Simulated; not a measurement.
The numbers below are computed, except where a source is named.
Initial-state core-level shifts of neutral seaborgium when its valence configuration changes from [Rn] 5f14 6d4 7s2. Level of theory: scalar-relativistic Kohn-Sham, r2SCAN, spin-polarised, spherical densities, finite nucleus; open shells are filled with parallel spins first (spin-orbit coupling, left out, can overturn this in heavy ions); meta-GGA in the generalised Kohn-Sham scheme; Fermi nuclear charge, rms radius 5.97 fm (estimated from 0.836 A^(1/3) + 0.57 fm) (a radial shooting solver on a logarithmic mesh with Libxc functionals). Shifts are changes of the shell-averaged eigenvalues in eV (positive: less bound); the change of the density at the nucleus, which sets a Mossbauer isomer shift, is in e/bohr^3, on a base of 2.34e+07.

valence                2p       4s       4f       5p  density at nucleus
5f13 6d4 7s2 7p1  -10.947  -11.352  -11.367  -10.666                +678
5f14 6d3 7s2 7p1   -3.626   -3.605   -3.604   -3.606                +197
5f12 6d4 7s2 7p2  -22.351  -23.159  -23.186  -21.633               +1397
5f14 6d4 7s1 7p1   -1.726   -1.731   -1.731   -1.738                -577
5f12 6d4 7s1 7p3  -23.739  -24.555  -24.583  -23.035                +522
5f12 6d2 7s1 7p5  -32.363  -33.045  -33.062  -31.429                +793
5f13 6d5 7s2       -7.107   -7.536   -7.553   -6.856                +459
5f14 6d6           +2.026   +2.000   +1.999   +2.013               -1414
5f12 6d2 7p6      -34.060  -34.742  -34.759  -33.121                -400

Cost: 10 timed runs behind this took 0.32 to 0.36 s of wall time each (median 0.34 s), on one thread (processor not recorded).
